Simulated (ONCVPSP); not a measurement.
LDA (Perdew-Wang 92) ONCV dataset for Lr, scalar-relativistic all-electron reference.

ONCVPSP 4.0.1 was run on this input:

```
# ATOM AND REFERENCE CONFIGURATION
# atsym  z   nc   nv     iexc    psfile
  Lr 103.00   13    6  -001012      upf
#
#   n    l    f
    1    0    2.00
    2    0    2.00
    2    1    6.00
    3    0    2.00
    3    1    6.00
    3    2   10.00
    4    0    2.00
    4    1    6.00
    4    2   10.00
    4    3   14.00
    5    0    2.00
    5    1    6.00
    5    2   10.00
    5    3   14.00
    6    0    2.00
    6    1    6.00
    6    2    0.50
    7    0    1.50
    7    1    1.00
#
# PSEUDOPOTENTIAL AND OPTIMIZATION
# lmax
    3
#
#   l,   rc,      ep,       ncon, nbas, qcut
    0    2.00    0.00    3    7    5.60
    1    2.90    0.00    5    8    4.40
    2    2.55    0.00    5   10    4.00
    3    1.40    0.00    3    8   14.70
#
# LOCAL POTENTIAL
# lloc, lpopt,  rc(5),   dvloc0
    4    5    1.20    0.00
#
# VANDERBILT-KLEINMAN-BYLANDER PROJECTORs
# l, nproj, debl
    0    2    2.00
    1    3    1.10
    2    3    3.70
    3    2    1.50
#
# MODEL CORE CHARGE
# icmod, fcfact, rcfact
    0    0.00    0.00
#
# LOG DERIVATIVE ANALYSIS
# epsh1, epsh2, depsh
   -4.00    5.00    0.02
#
# OUTPUT GRID
# rlmax, drl
    6.00    0.01
#
# TEST CONFIGURATIONS
# ncnf
    4
# nvcnf
#   n    l    f
    6
    5    3   14.00
    6    0    2.00
    6    1    6.00
    6    2    0.00
    7    0    2.00
    7    1    1.00
#
    6
    5    3   14.00
    6    0    2.00
    6    1    6.00
    6    2    0.00
    7    0    2.00
    7    1    0.00
#
    6
    5    3   14.00
    6    0    2.00
    6    1    6.00
    6    2    0.00
    7    0    1.00
    7    1    0.00
#
    6
    5    3   14.00
    6    0    2.00
    6    1    6.00
    6    2    1.00
    7    0    1.00
    7    1    1.00
#
```

Command:

```bash
oncvpsp.x < Lr.dat > Lr.out
```

Output (shortened: citation, most of the input echo, consistency checks and plot data are left out):

```
ONCVPSP  (Optimized Norm-Conservinng Vanderbilt PSeudopotential)
scalar-relativistic version 4.0.1

#   n    l    f        energy (Ha)
    1    0    2.00    -5.6682355E+03
    2    0    2.00    -1.1091337E+03
    2    1    6.00    -8.7552094E+02
    3    0    2.00    -2.8971977E+02
    3    1    6.00    -2.2658906E+02
    3    2   10.00    -1.8187458E+02
    4    0    2.00    -7.8486257E+01
    4    1    6.00    -5.8009316E+01
    4    2   10.00    -4.0979424E+01
    4    3   14.00    -2.4079608E+01
    5    0    2.00    -1.8453004E+01
    5    1    6.00    -1.1810383E+01
    5    2   10.00    -5.8844864E+00
    5    3   14.00    -5.1490685E-01
    6    0    2.00    -2.7017545E+00
    6    1    6.00    -1.1826993E+00
    6    2    0.50    -1.1001936E-01
    7    0    1.50    -2.4507676E-01
    7    1    1.00    -7.2066590E-02

Reference configufation results
  iterations    35
  all-electron total energy (Ha)   -3.75310802D+04

Begin loop to  construct optimized pseudo wave functions
and semi-local pseudopoentials for all angular momenta

Calculating optimized projector #   1

 for l=   0

    Fraction of norm inside rc  0.973012
    Optimizing pswf for qcut=   5.61 a_B^-1,  ecut=  15.73 Ha
    Residual kinetic energy error=  8.13D-06 Ha

    Energy error per electron        Cutoff
         Ha          eV             Ha
         0.01000     0.27211        4.50
         0.00100     0.02721       10.71
         0.00010     0.00272       13.22
         0.00001     0.00027       16.03

Calculating optimized projector #   2

 for l=   0

    Fraction of norm inside rc  0.092664
    Optimizing pswf for qcut=   5.61 a_B^-1,  ecut=  15.73 Ha
    Residual kinetic energy error=  1.51D-05 Ha

    Energy error per electron        Cutoff
         Ha          eV             Ha
         0.01000     0.27211        3.95
         0.00100     0.02721       10.70
         0.00010     0.00272       13.61
         0.00001     0.00027       17.87

   Wellstate for l =  1  n =  8
     eigenvalue =   1.0279
     asymptotic potential =   1.5279
     half-point radius =  4.6810

Calculating optimized projector #   1

 for l=   1

    Fraction of norm inside rc  0.984974
    Optimizing pswf for qcut=   4.40 a_B^-1,  ecut=   9.69 Ha
    Residual kinetic energy error=  1.73D-05 Ha

    Energy error per electron        Cutoff
         Ha          eV             Ha
         0.01000     0.27211        5.79
         0.00100     0.02721        7.39
         0.00010     0.00272        8.82
         0.00001     0.00027       10.55

Calculating optimized projector #   2

 for l=   1

    Fraction of norm inside rc  0.078503
    Optimizing pswf for qcut=   4.40 a_B^-1,  ecut=   9.69 Ha
    Residual kinetic energy error=  1.42D-06 Ha

    Energy error per electron        Cutoff
         Ha          eV             Ha
         0.01000     0.27211        3.79
         0.00100     0.02721        5.78
         0.00010     0.00272        7.31
         0.00001     0.00027        8.75

Calculating optimized projector #   3

 for l=   1

    Fraction of norm inside rc  0.299279
    Optimizing pswf for qcut=   4.40 a_B^-1,  ecut=   9.69 Ha
    Residual kinetic energy error=  5.88D-05 Ha

    Energy error per electron        Cutoff
         Ha          eV             Ha
         0.01000     0.27211        5.56
         0.00100     0.02721        7.25
         0.00010     0.00272        9.47
         0.00001     0.00027       19.13

   Wellstate for l =  2  n =  9
     eigenvalue =   3.5900
     asymptotic potential =   4.0900
     half-point radius =  4.2974

   Wellstate for l =  2  n = 11
     eigenvalue =   7.2900
     asymptotic potential =   7.7900
     half-point radius =  4.4116

Calculating optimized projector #   1

 for l=   2

    Fraction of norm inside rc  0.478903
    Optimizing pswf for qcut=   4.00 a_B^-1,  ecut=   8.02 Ha
    Residual kinetic energy error=  2.41D-04 Ha

    Energy error per electron        Cutoff
         Ha          eV             Ha
         0.01000     0.27211        5.06
         0.00100     0.02721        6.95
         0.00010     0.00272        9.92
         0.00001     0.00027       39.62

Calculating optimized projector #   2

 for l=   2

    Fraction of norm inside rc  0.181579
    Optimizing pswf for qcut=   4.00 a_B^-1,  ecut=   8.02 Ha
    Residual kinetic energy error=  4.06D-03 Ha

    Energy error per electron        Cutoff
         Ha          eV             Ha
         0.01000     0.27211        7.52
         0.00100     0.02721        9.16
         0.00010     0.00272       17.98
         0.00001     0.00027       37.80

Calculating optimized projector #   3

 for l=   2

    Fraction of norm inside rc  0.108807
    Optimizing pswf for qcut=   4.00 a_B^-1,  ecut=   8.02 Ha
    Residual kinetic energy error=  7.39D-01 Ha

    Energy error per electron        Cutoff
         Ha          eV             Ha
         0.01000     0.27211       12.04
         0.00100     0.02721       15.56
         0.00010     0.00272       37.62
         0.00001     0.00027       81.08

   Wellstate for l =  3  n =  6
     eigenvalue =   0.9851
     asymptotic potential =   1.4851
     half-point radius =  3.4229

Calculating optimized projector #   1

 for l=   3

    Fraction of norm inside rc  0.845618
    Optimizing pswf for qcut=  14.69 a_B^-1,  ecut= 107.87 Ha
    Residual kinetic energy error=  4.79D-09 Ha

    Energy error per electron        Cutoff
         Ha          eV             Ha
         0.01000     0.27211       61.86
         0.00100     0.02721       73.09
         0.00010     0.00272       82.22
         0.00001     0.00027       90.10

Calculating optimized projector #   2

 for l=   3

    Fraction of norm inside rc  0.061474
    Optimizing pswf for qcut=  14.69 a_B^-1,  ecut= 107.87 Ha
    Residual kinetic energy error=  1.83D-09 Ha

    Energy error per electron        Cutoff
         Ha          eV             Ha
         0.01000     0.27211       52.37
         0.00100     0.02721       65.92
         0.00010     0.00272       77.00
         0.00001     0.00027       86.19

Construct Vanderbilt / Kleinmman-Bylander projectors

B matrix Hermiticity error, ll=   0
   1   2    3.6273E-04

  Orthonormal projector coefficients  1.3725E+01  1.8027E+00

B matrix Hermiticity error, ll=   1
   1   2    7.3730E-05
   1   3   -2.8717E-04
   2   3    4.2528E-05

  Orthonormal projector coefficients  1.0692E+01  1.4352E+00  1.7578E-01

B matrix Hermiticity error, ll=   2
   1   2    1.8766E-04
   1   3    3.2254E-04
   2   3   -2.7851E-04

  Orthonormal projector coefficients  1.0343E+01  2.0948E+00  2.1538E-01

B matrix Hermiticity error, ll=   3
   1   2    3.3796E-04

  Orthonormal projector coefficients -8.8425E+00 -2.2714E+00

Pseudoatom total energy -227.968786

Diagnostic tests using Vanderbilt-Kleinman-Bylander pseudopotentials
  1 or more projectors used as specified by nproj input data

   l    rcore       rmatch      e in        delta e   norm test  slope test

   0   2.0089406   2.0699364  -2.7017545   0.0000087   1.0001158   1.0001026
   0   2.0089406   2.0699364  -0.2450768   0.0000068   1.0000468   1.0000035

   1   2.9109980   2.9993822  -1.1826993   0.0000005   1.0001444   1.0001383
   1   2.9109980   2.9993822  -0.0720666   0.0000005   1.0000148   1.0000123
   1   2.9109980   2.9993822   1.0279334   0.0000037   1.0001553   1.0001553

   2   2.5520332   2.6295185  -0.1100194   0.0000003   1.0000217   1.0000240
   2   2.5520332   2.6295185   3.5899806   0.0000270   1.0002163   1.0002163
   2   2.5520332   2.6295185   7.2899806   0.0002278   1.0003733   1.0003733

   3   1.4030988   1.4456999  -0.5149069  -0.0000151   1.0003299   1.0003297
   3   1.4030988   1.4456999   0.9850932  -0.0000022   1.0005968   1.0005968

 Testing for bound ghosts
   n   l    E NL Schr. Eq   E Basis Diag.   E Cutoff

   1   0       -2.701746       -2.701753     47.38
       0                       -1.905327     47.38  WARNING - GHOST(-)
   2   0       -0.245070       -0.224607     47.38

   2   1       -1.182699       -1.182696     47.01
   3   1       -0.072066       -0.057063     47.01

   3   2       -0.110019       -0.106715    103.94

   4   3       -0.514922       -0.514323    197.80

 Testing for highly-localized positive-energy ghosts
       l    <radius>/rc     E Basis Diag.   E Cutoff

       1        0.292953        3.703053     47.01  WARNING - GHOST(+)

       2        0.920467       11.424176    103.94  WARNING - GHOST(+)

Test configuration 0

   n   l     f        eae           eps        diff
   1   0  2.0000-5668.23549286
   2   0  2.0000-1109.13365289
   2   1  6.0000 -875.52093546
   3   0  2.0000 -289.71976593
   3   1  6.0000 -226.58906406
   3   2 10.0000 -181.87457881
   4   0  2.0000  -78.48625676
   4   1  6.0000  -58.00931605
   4   2 10.0000  -40.97942380
   4   3 14.0000  -24.07960786
   5   0  2.0000  -18.45300426
   5   1  6.0000  -11.81038284
   5   2 10.0000   -5.88448639
   5   3 14.0000   -0.51490685   -0.51492198   -1.51D-05
   6   0  2.0000   -2.70175446   -2.70174577    8.69D-06
   6   1  6.0000   -1.18269929   -1.18269874    5.46D-07
   6   2  0.5000   -0.11001936   -0.11001903    3.37D-07
   7   0  1.5000   -0.24507676   -0.24507001    6.76D-06
   7   1  1.0000   -0.07206659   -0.07206609    5.01D-07

    Total energies and differences
      AE_ref= -3.75310802D+04  AE_tst= -3.75310802D+04  dif=  0.00D+00
      PS_ref= -2.27968786D+02  PS_tst= -2.27968786D+02  dif=  2.54D-11
      PSP excitation error= -2.54D-11

Test configuration 1

   n   l     f        eae           eps        diff
   1   0  2.0000-5668.25087794
   2   0  2.0000-1109.15009337
   2   1  6.0000 -875.53738980
   3   0  2.0000 -289.73591431
   3   1  6.0000 -226.60520281
   3   2 10.0000 -181.89082078
   4   0  2.0000  -78.50237565
   4   1  6.0000  -58.02544982
   4   2 10.0000  -40.99558582
   4   3 14.0000  -24.09572936
   5   0  2.0000  -18.46934217
   5   1  6.0000  -11.82685136
   5   2 10.0000   -5.90123289
   5   3 14.0000   -0.53188129   -0.53123528    6.46D-04
   6   0  2.0000   -2.71946738   -2.71854827    9.19D-04
   6   1  6.0000   -1.19879533   -1.19884305   -4.77D-05
   7   0  2.0000   -0.25024592   -0.25021060    3.53D-05
   7   1  1.0000   -0.07313166   -0.07313702   -5.36D-06

    Total energies and differences
      AE_ref= -3.75310802D+04  AE_tst= -3.75311470D+04  dif= -6.67D-02
      PS_ref= -2.27968786D+02  PS_tst= -2.28035582D+02  dif= -6.68D-02
      PSP excitation error=  5.61D-05

Test configuration 2

   n   l     f        eae           eps        diff
   1   0  2.0000-5668.45178487
   2   0  2.0000-1109.35071197
   2   1  6.0000 -875.73802998
   3   0  2.0000 -289.93625062
   3   1  6.0000 -226.80553615
   3   2 10.0000 -182.09115767
   4   0  2.0000  -78.70266935
   4   1  6.0000  -58.22574259
   4   2 10.0000  -41.19587366
   4   3 14.0000  -24.29599700
   5   0  2.0000  -18.66958099
   5   1  6.0000  -12.02710870
   5   2 10.0000   -6.10152189
   5   3 14.0000   -0.73205619   -0.73153457    5.22D-04
   6   0  2.0000   -2.91967281   -2.91880706    8.66D-04
   6   1  6.0000   -1.39858243   -1.39872236   -1.40D-04
   7   0  2.0000   -0.43268774   -0.43264140    4.63D-05

    Total energies and differences
      AE_ref= -3.75310802D+04  AE_tst= -3.75310007D+04  dif=  7.96D-02
      PS_ref= -2.27968786D+02  PS_tst= -2.27889172D+02  dif=  7.96D-02
      PSP excitation error= -4.95D-05

Test configuration 3

   n   l     f        eae           eps        diff
   1   0  2.0000-5668.76902056
   2   0  2.0000-1109.66664551
   2   1  6.0000 -876.05394392
   3   0  2.0000 -290.25113151
   3   1  6.0000 -227.12039521
   3   2 10.0000 -182.40604168
   4   0  2.0000  -79.01761187
   4   1  6.0000  -58.54069542
   4   2 10.0000  -41.51081071
   4   3 14.0000  -24.61083070
   5   0  2.0000  -18.98440882
   5   1  6.0000  -12.34205419
   5   2 10.0000   -6.41665268
   5   3 14.0000   -1.04664889   -1.04645434    1.95D-04
   6   0  2.0000   -3.23509708   -3.23418791    9.09D-04
   6   1  6.0000   -1.71042821   -1.71029414    1.34D-04
   7   0  1.0000   -0.68551996   -0.68545547    6.45D-05

    Total energies and differences
      AE_ref= -3.75310802D+04  AE_tst= -3.75304433D+04  dif=  6.37D-01
      PS_ref= -2.27968786D+02  PS_tst= -2.27331522D+02  dif=  6.37D-01
      PSP excitation error= -3.36D-04

Test configuration 4

   n   l     f        eae           eps        diff
   1   0  2.0000-5668.22233111
   2   0  2.0000-1109.11949143
   2   1  6.0000 -875.50676091
   3   0  2.0000 -289.70584988
   3   1  6.0000 -226.57515613
   3   2 10.0000 -181.86057666
   4   0  2.0000  -78.47236208
   4   1  6.0000  -57.99540653
   4   2 10.0000  -40.96548745
   4   3 14.0000  -24.06570743
   5   0  2.0000  -18.43889041
   5   1  6.0000  -11.79614456
   5   2 10.0000   -5.86998513
   5   3 14.0000   -0.50015986   -0.50086419   -7.04D-04
   6   0  2.0000   -2.68630087   -2.68722479   -9.24D-04
   6   1  6.0000   -1.16868552   -1.16871691   -3.14D-05
   6   2  1.0000   -0.10340130   -0.10328894    1.12D-04
   7   0  1.0000   -0.24079551   -0.24084839   -5.29D-05
   7   1  1.0000   -0.07142175   -0.07143159   -9.84D-06

    Total energies and differences
      AE_ref= -3.75310802D+04  AE_tst= -3.75310122D+04  dif=  6.80D-02
      PS_ref= -2.27968786D+02  PS_tst= -2.27900614D+02  dif=  6.82D-02
      PSP excitation error= -1.50D-04
```

Note: ghosts flagged at negative energy: s at -51.8 eV; GHOST(+) flagged for p at 100.8 eV, d at 310.9 eV. A true bound ghost makes a file unfit for plane-wave use.

The run took about 13 s on one core of a shared server CPU.
